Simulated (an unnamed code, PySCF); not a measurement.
B3LYP/LANL2DZ with its ECPs against CCSD(T) for diantimony. Each level is taken at its own relaxed geometries (PySCF for B3LYP/LANL2DZ with its ECPs; the unnamed code for the rest; where no basis is named, def2-TZVP with def2 ECPs; correlated levels with the program's default frozen cores; DFT functionals carry a dispersion term only where D3 is named; B3LYP without a tag has the VWN-RPA local term).

The structure compared is the lowest at CCSD(T) among those that both levels reach and that pass the checks made (modes over 15 cm⁻¹, clear bonding, no singlet with degenerate open orbitals and, where defined, T1 under 0.022 for singlets or 0.03 for open shells and <S²> within 0.1 of the pure value). Its geometry at B3LYP/LANL2DZ with its ECPs:

```xyz
2

Sb     1.2760    -0.0193    -0.0052
Sb    -1.2760     0.0193     0.0052
```
Charge 0, spin multiplicity 1.

```
quantity                            B3LYP/LANL2DZ with its ECPs  r2SCANh  CAM-B3LYP  CCSD(T)
----------------------------------  ---------------------------  -------  ---------  -------
mean Sb–Sb bond of the singlet (Å)                        2.552    2.469      2.446      [?]
highest mode of the singlet (cm⁻¹)                          262      226        309      [?]
```

Q: Estimate the withheld CCSD(T) values from the levels shown.

A: 
- mean Sb–Sb bond of the singlet (Å), CCSD(T): 2.501
- highest mode of the singlet (cm⁻¹), CCSD(T): 272

B3LYP/LANL2DZ with its ECPs − CCSD(T): mean Sb–Sb bond of the singlet (Å) +0.051; highest mode of the singlet (cm⁻¹) -9.

Singlets are restricted at B3LYP/LANL2DZ with its ECPs, CCSD(T). Singlets are unrestricted at r2SCANh, CAM-B3LYP. The CAM-B3LYP singlet stays closed-shell (<S²> = 0), while the r2SCANh one is slightly spin-polarised (<S²> = 0.046), so its bond and mode belong to a broken-symmetry solution, which probably accounts for its low frequency. CCSD(T) started from a stationary point reached with r2SCANh/def2-TZVP with def2 ECPs. Multiplicity 3 is left out (<S²> = 2.774 for the reference determinant at CCSD(T)). Multiplicity 5 is left out (unconverged or unlike at the two levels, or too high above the lowest end found). 

CCSD(T) is a level with limits of its own, so these are differences from it and not errors. Differences are taken before rounding.
Spin–orbit coupling is left out, which matters for heavy atoms.
CCSD(T): The log notes that the restricted HF determinant, a minimum among restricted ones, is lowered by spin polarisation, as is common in HF with low-lying triplets, stretched bonds or diradicals.
CCSD(T): Frozen orbitals beyond the core potentials: 8.
Bonds are judged by distance (1.2 times the sum of covalent radii, 1.32 for bridging hydrogen, 1.5 where pieces are held stiffly; atoms across a flat four-ring of two O, N, S or halogen bridges, and doubly bridged s-block atoms, are not joined).
